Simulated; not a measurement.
Task: Charge is removed step by step from the 4d down level of Ag, starting from [Kr] 4d(up 5, down 5) 5s1. All-electron calculation, scalar-relativistic Kohn-Sham, PBE, spin-polarised, spherical densities, point nucleus; open shells are filled with parallel spins first (spin-orbit coupling, left out, can overturn this in heavy ions). Program: a radial shooting solver on a logarithmic mesh with Libxc functionals. At the starting occupation the eigenvalue is -7.298 eV. Estimate the energy to remove one whole electron from this level, the eigenvalue at the end, and how far E(n) bends from a straight line.

Result: Delta-SCF 12.808 eV; final eigenvalue -18.688 eV; the deviation from the straight line is -1.426 eV at 0.5 electron removed, the largest on the grid computed. Slater's transition state (half an electron removed) gives 12.717 eV. Integrating minus the eigenvalue over the occupation (Janak's theorem) gives 12.809 eV. In this scalar-relativistic scheme the density is built from large components alone, so the theorem holds only approximately. The mean slope of the eigenvalue, de/dn, is 11.4 eV per electron.

Timing: 11 timed runs behind this needed 0.22 to 0.24 s of wall time each (median 0.23 s), on one thread (processor not recorded).
